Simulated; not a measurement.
Reactions of C₂H₇B₂Cl, SMILES `BCB(C)Cl`.

Computed with an electronic-structure code on PBE0-D4/def2-TZVP structures; ΔE is electronic, products minus reactants. CBS: MP2 limit from def2 TZ/QZ plus the TZ coupled-cluster correction, frozen cores. This one scheme is used for every species. DFT in def2-TZVPP. B3LYP here is the variant with VWN-RPA as its local correlation; programs differ in this. Elements past krypton have def2 core potentials. For In outer-core shells are correlated without core-valence functions, which leaves a few kJ/mol of doubt a bond. One conformer a species, not always the lowest.

```tsv
reaction	r2SCAN-D4 (eV)	B3LYP-D4 (eV)	PBE0-D4 (eV)	CCSD(T)/CBS(def2) (eV)
`BCB(C)Cl` + `OC[SiH](F)F` → `BOC[SiH](F)F` + `CB(C)Cl`	-1.38	-1.45	-1.35	-1.39
`BCB(C)Cl` + `OB[SiH3]` → `BC[SiH2]BO` + `CBCl`	0.06	0.09	0.06	0.07
`BCB(C)Cl` + `[CH3][Al]([CH3])[NH2]` → `B[NH][Al]([CH3])[CH3]` + `CB(C)Cl`	-1.21	-1.25	-1.21	-1.20
`BCB(C)Cl` + `[SiH3][CH2][InH2]` → `C[B](Cl)[InH2]` + `BCC[SiH3]`	0.90	0.87	0.86	0.90
`BCB(C)Cl` + HCl → `BCCl` + `CBCl`	0.99	0.91	0.97	0.97
`BCB(C)Cl` + `C=[CH][AlH][OH]` → `C=CB(C)Cl` + `B[CH2][AlH][OH]`	-0.39	-0.36	-0.38	-0.35
`BCB(C)Cl` + H₂ → `CB(C)Cl` + BH₃	0.09	0.01	0.06	0.03
`BCB(C)Cl` + NH₃ → `CB(N)Cl` + `BC`	-1.13	-1.17	-1.12	-1.10
`BCB(C)Cl` + `FC([SiH3])S` → `BSC(F)[SiH3]` + `CB(C)Cl`	-0.86	-0.84	-0.84	-0.83
`BCB(C)Cl` + `N[SiH2][SiH2]F` → `B[SiH](N)[SiH2]F` + `CB(C)Cl`	0.31	0.32	0.29	0.35
```

Largest T1 diagnostic: 0.014, for `OB[SiH3]`.

Wall times of runs on species here (2 to 14 atoms): PBE0-D4/def2-TZVPP single point (26 runs), 0.05 to 12 s each on 2 to 4 threads; PBE0-D4/def2-TZVP vibrational analysis (19 runs), 0.15 s to 6.6 min each on 2 to 4 threads, plus one NVIDIA H100 GPU for one of the runs. They ran on various AMD EPYC, Arm Neoverse and Intel Xeon processors (where recorded). Some hosts and some GPUs were shared with other jobs. The program was a development build.
